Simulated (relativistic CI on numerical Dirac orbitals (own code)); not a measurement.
One change at a time: Rf57+

Base calculation: Dirac-Coulomb-Breit CI, orbitals from a KLI potential per configuration, model QED, unscaled Slater integrals.

Configuration list (outside the closed core [Ar] 3d10): 4s2 4p6 4d10 4f, 4s2 4p6 4d9 4f2, 4s2 4p5 4d10 4f2, 4s2 4p6 4d10 5s, 4s2 4p6 4d10 5p, 4s 4p6 4d10 4f2, 4s2 4p6 4d9 4f 5s, 4s2 4p6 4d10 5d, 4s2 4p6 4d9 4f 5p, 4s2 4p6 4d10 5f, 4s2 4p6 4d10 5g, 4s2 4p5 4d10 4f 5s, 4s2 4p6 4d10 6s, 4s2 4p6 4d9 4f 5f, 4s2 4p6 4d10 6p, 4s2 4p6 4d10 6d, 4s2 4p6 4d10 6f, 4s 4p6 4d10 5s2, 4s2 4p6 4d10 7s, 4s2 4p6 4d10 7p, 4s 4p6 4d10 4f 5p, 4s 4p6 4d10 5s 5d, 4s2 4p6 4d10 8s, 4p6 4d10 4f3, 4p6 4d9 4f4, 4p5 4d10 4f4, 4p6 4d9 4f3 5s. Double excitations out of closed p, d and f shells are left out; levels of such configurations are missing from the list, as are those of other unlisted configurations, and high levels can miss mixing partners. These lack a partner that the ground configuration has and come out too high: 4s2 4p6 4d9 4f 5p, 4s2 4p5 4d10 4f 5s, 4s2 4p6 4d9 4f 5f.

Variants: (1) P86 correlation estimate; (2) Breit term removed; (3) non-relativistic limit. Shifts of the energy above 4s2 4p6 4d10 4f 2F°_5/2, in eV, for the lowest level and the first level of each name with at least 55 % of one term (blank where a level changes its place among those of its configuration and J or its character, or is not in the variant):

| Level | Base | Δ(1) | Δ(2) | Δ(3) |
| --- | --- | --- | --- | --- |
| 4s2 4p6 4d10 4f 2F°_5/2 | 0.000 | 0.000 | 0.000 | 0.000 |
| 4s2 4p6 4d10 4f 2F°_7/2 | 31.067 | 0.000 | +0.970 | -31.067 |
| 4s2 4p6 4d9 4f2 4F_3/2 | 344.124 | +0.213 | +1.094 | -13.396 |
| 4s2 4p6 4d9 4f2 4K_15/2 | 377.243 | +0.213 | +2.951 | -38.132 |
| 4s2 4p6 4d9 4f2 2L_17/2 | 384.166 | +0.213 | +3.486 |  |
| 4s2 4p6 4d9 4f2 2D_3/2 | 385.655 | +0.213 | +1.997 | -41.912 |
| 4s2 4p6 4d9 4f2 2K_15/2 | 397.289 | +0.213 | +3.103 | -50.690 |
| 4s2 4p6 4d9 4f2 2I_13/2 | 399.175 | +0.213 | +2.873 |  |
| 4s2 4p6 4d9 4f2 4K_17/2 | 408.267 | +0.213 | +4.036 |  |
| 4s2 4p6 4d9 4f2 2F_7/2 | 411.239 | +0.213 | +3.140 |  |

At this charge energies of transitions that change n are usually good to better than 1 %, and those within a shell (Δn = 0) to a few per cent.

Ionisation energy from the two ground configurations alone: base 3417.09 eV; P86 correlation estimate 3419.3 eV; Breit term removed 3418.54 eV.

LS names give the leading component of a level, which can be under half, so a name can repeat, a term be missing and a line seem to break the LS rules.

Time and hardware: 4 timed runs behind this needed 3.3 to 6.1 s of wall time each, on one thread of Arm Neoverse N1. The hosts were shared, so the times are rough.
